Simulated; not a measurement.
# A basis-limit estimate, worked out

An elementary step of CH$_{4}$OSSi, closed shell (CH₄OSSi ([O][C]([SiH3])[SH]) → CH₄OSSi ([OH][C]([SiH3])[S]); bonds formed: H1–O5; bonds broken: H1–S2). “Start” is the structure reached by relaxing down from the saddle towards the reactants; PBE0-D4/def2-TZVP structures. The saddle:

H1  (-0.045, -0.864, -2.223)
S2  (0.531, -1.849, -1.048)
C3  (0.013, -0.296, -0.636)
Si4  (-0.013, 0.517, 1.088)
O5  (-0.397, 0.320, -1.663)
H6  (-1.435, 0.773, 1.421)
H7  (0.738, 1.790, 0.985)
H8  (0.608, -0.392, 2.076)
(Å)

Basis: def2-TZVPP and def2-QZVPP; cores frozen in the correlated methods.

Energies in eV:

| quantity | saddle | start |
| --- | --- | --- |
| Hartree–Fock, triple zeta (X = 3) | -21810.10547 | -21812.01557 |
| Hartree–Fock, quadruple zeta (X = 4) | -21810.79278 | -21812.70907 |
| MP2 correlation, X = 3 | -19.47735 | -18.77033 |
| MP2 correlation, X = 4 | -20.95636 | -20.22973 |
| CCSD(T) correlation, X = 3 | -21.33576 | -20.73661 |

(1) Work out the barrier at the basis limit: extrapolate Hartree–Fock as E(X) = E∞ + A exp(−7.88 √X) and the MP2 correlation as E(X) = E∞ + B X^−2.97 (the exponents that Neese and Valeev fitted for def2-TZVPP and QZVPP), then add CCSD(T) − MP2 in triple zeta.

No T1 diagnostic of these runs exceeds 0.022.

Results:

(1) Each step is linear, so take the differences first (saddle − start): Hartree–Fock 1.91010 (X = 3) and 1.91629 (X = 4); MP2 correlation -0.70702 and -0.72663; CCSD(T) correlation -0.59915.
Two points give E∞ = E(4) + w [E(4) − E(3)], with w = 1/(exp(7.88 (2 − √3)) − 1) = 0.1377 for Hartree–Fock and w = 1/((4/3)^2.97 − 1) = 0.7407 for the correlation.
Hartree–Fock: 1.91629 + 0.1377 × 0.00619 = 1.9171 eV.
MP2 correlation: -0.72663 + 0.7407 × (-0.01961) = -0.7412 eV.
CCSD(T) − MP2: -0.59915 − (-0.70702) = 0.1079 eV.
Sum: 1.9171 + (-0.7412) + 0.1079 = 1.2838 eV, or 29.61 kcal/mol. Plain CCSD(T) in triple zeta gives 1.3110 eV, so the larger basis shifts the result by -0.0272 eV.

Labels in which every atom is bracketed show which atoms are joined, not bond orders.

For scale, one of the runs: CCSD(T)/def2-TZVPP, 202 basis functions, launched by `dft run in.yaml --threads 4 --pin off --events-out ev --progress --plain --max-ram 9574MiB`. Time: 41 s of wall clock on 4 CPU threads of an Arm Neoverse V1; the host was shared. Peak host memory: 2.4 GiB.
